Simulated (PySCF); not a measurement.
The numbers are results of B3LYP-D3(BJ)/def2-TZVP // PBE0-D4/def2-TZVP (PySCF), not measurements. All species are isolated molecules in the gas phase. One relaxed conformer stands for a flexible species; it need not be the lowest. B3LYP has the VWN-RPA correlation part, as in Gaussian. Excitations are Tamm–Dancoff values on a coarser integration grid. The basis has no diffuse functions, so Rydberg states are missing or too high.

Reference species (SMILES): `NC1CC1` (neutral, multiplicity 1).

| Quantity | Result |
|---|---|
| HOMO | -6.66 eV |
| S1 oscillator strength | 0.014 |
| T1 excitation (TDA) | 6.09 eV |
| HOMO–LUMO gap | 7.62 eV |

Changed species: `C/C=C/N`.

Q: Give the shifts of the HOMO, S1 oscillator strength, T1 excitation (TDA) and HOMO–LUMO gap.

A: the HOMO increases by 1.15 eV, to -5.51 eV; the S1 oscillator strength is nearly the same; the T1 excitation (TDA) drops by 2.02 eV, to 4.07 eV; the HOMO–LUMO gap falls by 1.26 eV, to 6.36 eV.
